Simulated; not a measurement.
The gradient vanishes at this geometry of [GaH3]+ (point group C2v).

```xyz
4

Ga     0.0851    -0.4338     0.0738
H      0.6964    -0.2108     1.4740
H     -0.3044     1.5518    -0.2636
H     -0.4773    -0.9072    -1.2840
```
Charge +1, spin multiplicity 2.

Q: Minimum or saddle, according to PBE/def2-TZVP, unrestricted as run?

A: Minimum. Vibrational wavenumbers (cm⁻¹): 247, 517, 646, 666, 1985, 2079. No other multiplicity that converged ends lower. At this point <S²> = 0.75.
